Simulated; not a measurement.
Results of a calculation; reference values are marked as such.
Np13+, configuration [Hg]. Code: a radial shooting solver on a logarithmic mesh with Libxc functionals. Model: scalar-relativistic Kohn-Sham, r2SCAN, spin-unpolarised, spherical densities, finite nucleus; meta-GGA in the generalised Kohn-Sham scheme; Fermi nuclear charge, rms radius 5.7436 fm.

Normalised radial functions P(r) = r R(r), r in bohr:

```
   r/bohr * 4d, o 5s (the largest magnitude, 1.7, reaches the edge; | marks zero, & curves that meet)
0.0007122                             * o
 0.001088                             *  o
 0.001663                             *  o
 0.002541                             *   o
 0.003852                             *    o
 0.005886                             *    o
 0.008995                             *   o
  0.01374                             |&
    0.021                          o  | *
  0.03184                      o      |     *
  0.04865                        o    |          *
  0.07434                             |   o             *
   0.1136                             |         o    *
   0.1736                         *o  |
   0.2652  *            o             |
   0.4021  *                          |     o
   0.6144                   *         |                       o
   0.9388                            *|            o
    1.435                             * o
    2.192                             &
    3.323                             &
```

4d: eigenvalue -979.83 eV, 1 radial node at r = 0.162 bohr, <r> = 0.351 bohr, 90 % of the charge inside 0.519 bohr. 5s: eigenvalue -536.13 eV, 4 radial nodes at r = 0.0151, 0.0624, 0.162, 0.366 bohr, <r> = 0.650 bohr, 90 % of the charge inside 0.914 bohr.

Timing: the calculation behind this needed 0.13 s on one thread (processor not recorded).
